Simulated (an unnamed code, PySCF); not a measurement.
Two conformers of C2H5BO (SMILES C=CBO), B3LYP-D3(BJ)/def2-TZVP minima.
Conformer 1 (charge 0, multiplicity 1):
```xyz
9

C      1.617    -0.073    -0.018
C      0.384    -0.417    -0.399
B     -0.868     0.247     0.215
O     -2.099    -0.146    -0.213
H      1.777     0.688     0.739
H      2.510    -0.526    -0.436
H      0.272    -1.185    -1.162
H     -0.767     1.096     1.057
H     -2.825     0.315     0.218
```
Conformer 2 (charge 0, multiplicity 1):
| atom | x (Å) | y (Å) | z (Å) |
|---|---|---|---|
| C | -1.5531 | -0.0480 | 0.2338 |
| C | -0.2787 | -0.3953 | 0.4314 |
| B | 0.8922 | 0.5045 | -0.0392 |
| O | 2.1991 | 0.1805 | 0.1462 |
| H | -1.8053 | 0.8812 | -0.2659 |
| H | -2.3877 | -0.6620 | 0.5548 |
| H | -0.0858 | -1.3411 | 0.9393 |
| H | 0.6833 | 1.5409 | -0.5956 |
| H | 2.3361 | -0.6606 | 0.5968 |

No zero-point or thermal terms.

Frozen-core correlation. CBS: X⁻³ extrapolation of the correlation energy, Hartree–Fock from the larger set.

The values were computed with the unnamed code with Gaussian orbitals; PySCF for the dispersion terms. Values without a source in brackets are computed.

PBE/def2-TZVPP gives 32.4 meV for the electronic energy of conformer 2 less that of conformer 1.

Q: How do the other levels lie against it? Give each less PBE: PBE-D3(BJ)/def2-TZVPP, r2SCAN/def2-TZVPP, B3LYP/def2-TZVPP, wB97M-V/def2-TZVPP, B2PLYP/def2-TZVPP, MP2/CBS(cc-pVTZ, cc-pVQZ), MP2/CBS(cc-pVTZ, cc-pVQZ) + ΔCCSD(T)/cc-pVTZ.

A: PBE-D3(BJ)/def2-TZVPP -2.7; r2SCAN/def2-TZVPP 1.9; B3LYP/def2-TZVPP 4.2; wB97M-V/def2-TZVPP 2.5; B2PLYP/def2-TZVPP 4.8; MP2/CBS(cc-pVTZ, cc-pVQZ) 3.7; MP2/CBS(cc-pVTZ, cc-pVQZ) + ΔCCSD(T)/cc-pVTZ -0.2 meV. 5 of 7 lie above PBE; the widest gap is to B2PLYP/def2-TZVPP.
